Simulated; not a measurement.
Reactions of `CC=N[SiH3]`.

Program: an electronic-structure code. Geometries: PBE0-D4/def2-TZVP. ΔE: electronic, gas phase. CBS: MP2 limit from def2 TZ/QZ plus the TZ coupled-cluster correction, frozen cores. This one scheme is used for every species. Double bonds are as drawn, so ΔE can hold a change between cis and trans. Each species was taken in one conformer, which may not be the lowest. Close contacts that the SMILES don't draw, and that count in the energies: Si···N 2.31 Å in `C1NC[SiH2]1`.

Problem. Order these by ΔE at CCSD(T)/CBS, lowest first. (An estimate is asked.)
A. `C/C=N\[SiH3]` → `C=C(N)[SiH3]`
B. `C/C=N\[SiH3]` + `OC(O)=S` → `OC(=S)O[SiH3]` + `CC=N`
C. `C/C=N\[SiH3]` + `CS[SiH2]O` → `CS[SiH2]O[SiH3]` + `CC=N`
D. `C/C=N\[SiH3]` → `C=C[SiH2]N`
E. `C/C=N\[SiH3]` + `N=C(N)O` → `N/C(O)=N\[SiH3]` + `CC=N`
F. `C/C=N\[SiH3]` + H–F → `F/C=N/[SiH3]` + CH₄
G. `C/C=N\[SiH3]` → `C1NC[SiH2]1`
H. `C/C=N\[SiH3]` → `N/C=C/[SiH3]`

Solution. C (-18.0 kcal/mol), B (-15.9 kcal/mol), D (-13.0 kcal/mol), E (-8.7 kcal/mol), F (-1.3 kcal/mol), H (+6.4 kcal/mol), A (+10.5 kcal/mol), G (+20.1 kcal/mol).

Largest T1 diagnostic: 0.016, for `OC(O)=S`.

Wall times of runs on species here (2 to 13 atoms): PBE0-D4/def2-TZVP relaxation (15 runs), 0.76 s to 3.6 min each on 2 to 4 threads; PBE0-D4/def2-TZVP vibrational analysis (12 runs), 1.2 s to 5.3 min each on 2 threads. They ran on various AMD EPYC, Arm Neoverse and Intel Xeon processors (where recorded). Some hosts were shared, and the program was a development build.
